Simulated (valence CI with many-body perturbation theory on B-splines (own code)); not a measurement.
# From CI to CI+MBPT in Bk XXV

Computed by configuration interaction combined with many-body perturbation theory (CI+MBPT): five valence electrons over a frozen Dirac-Fock core [Xe] 4f14, a basis of 7 s, 7 p, 8 d, 6 f, 4 g, 1 h functions for each j, with the one-electron correlation potential Σ1 (screened to all orders), the two-electron term Σ2, the three-electron term Σ3, Breit, model QED; selected single and double excitations, second order for the rest (own B-spline code, finite nucleus).

No measured levels were compared; by estimate terms of the open shell hold to 2 to 4 % of their energy, and close levels can change places. Only levels of the ground parity were solved; by the run's estimate the other parity begins above the list, which can be wrong where configurations are misplaced.

Each rung adds one term. CI alone is the Dirac-Coulomb CI over the frozen core; QED comes last and gives the full result, which names the levels. Energies are above (5d3/2^4 5d5/2) J=5/2 on the same rung, in eV.

Levels are named by their leading jj configuration (3d3/2^4 stands for four electrons in 3d with j = 3/2), which in mixed levels can hold well under half, so a name can repeat and another be missing. Letters in brackets count levels of one name in rising energy.

```
                      Level  CI alone       Σ1       Σ2       Σ3    Breit      QED    Full
(5d3/2^3 5d5/2^2) J=5/2 [a]    11.358  +0.1720  +0.1292  +0.0631  -0.2113  +0.0351  11.546
(5d3/2^3 5d5/2^2) J=7/2 [a]    14.505  +0.1726  -0.0410  -0.0146  -0.2182  +0.0345  14.438
(5d3/2^3 5d5/2^2) J=3/2 [a]    14.699  +0.1723  +0.1043  -0.0341  -0.2051  +0.0347  14.771
   (5d3/2^3 5d5/2^2) J=11/2    15.371  +0.1760  -0.1885  -0.0044  -0.2437  +0.0346  15.145
    (5d3/2^3 5d5/2^2) J=9/2    16.310  +0.1784  -0.1614  -0.0324  -0.2326  +0.0351  16.097
(5d3/2^3 5d5/2^2) J=5/2 [b]    16.912  +0.1814  -0.0488  -0.0568  -0.2254  +0.0359  16.798
    (5d3/2^3 5d5/2^2) J=1/2    17.488  +0.1869  +0.0613  -0.0704  -0.2242  +0.0373  17.479
(5d3/2^3 5d5/2^2) J=7/2 [b]    18.189  +0.1783  -0.1608  -0.1109  -0.2220  +0.0349  17.909
(5d3/2^3 5d5/2^2) J=3/2 [b]    21.692  +0.1933  +0.1272  -0.1399  -0.2229  +0.0381  21.688
(5d3/2^2 5d5/2^3) J=5/2 [a]    25.585  +0.3380  +0.2718  +0.0212  -0.4159  +0.0687  25.869
(5d3/2^2 5d5/2^3) J=7/2 [a]    27.817  +0.3477  +0.0893  -0.0162  -0.4391  +0.0701  27.869
   (5d3/2^2 5d5/2^3) J=11/2    28.469  +0.3502  -0.0788  +0.0022  -0.4592  +0.0701  28.354
(5d3/2^2 5d5/2^3) J=9/2 [a]    28.727  +0.3481  -0.0019  -0.0266  -0.4483  +0.0698  28.668
(5d3/2^2 5d5/2^3) J=1/2 [a]    29.219  +0.3509  +0.1668  -0.0547  -0.4257  +0.0707  29.327
   (5d3/2^2 5d5/2^3) J=13/2    30.153  +0.3539  -0.2122  -0.0171  -0.4828  +0.0703  29.865
(5d3/2^2 5d5/2^3) J=3/2 [a]    29.663  +0.3485  +0.3788  -0.0700  -0.4258  +0.0706  29.965
(5d3/2^2 5d5/2^3) J=5/2 [b]    30.149  +0.3499  +0.1018  -0.0751  -0.4346  +0.0702  30.161
(5d3/2^2 5d5/2^3) J=9/2 [b]    31.718  +0.3507  +0.1408  -0.0856  -0.4467  +0.0704  31.747
(5d3/2^2 5d5/2^3) J=7/2 [b]    32.317  +0.3536  -0.0464  -0.1193  -0.4526  +0.0705  32.123
```

The middle columns are the shifts that each term adds.

Problem. How does the ionisation energy move along the ladder, and which term matters most?

Solution. CI alone 649.18, + Σ1 651.26, + Σ2 653.45, + Σ3 653.49, + Breit 653.28, + QED 653.31 eV. The largest step is Σ2, 2.19 eV, with Σ1 about as large (2.09). NIST lists 652 ± 4 eV (theoretical).

The calculation behind this took 4.3 min of wall time on one thread of AMD EPYC 9R45 (Zen 5). The host was shared with other jobs.
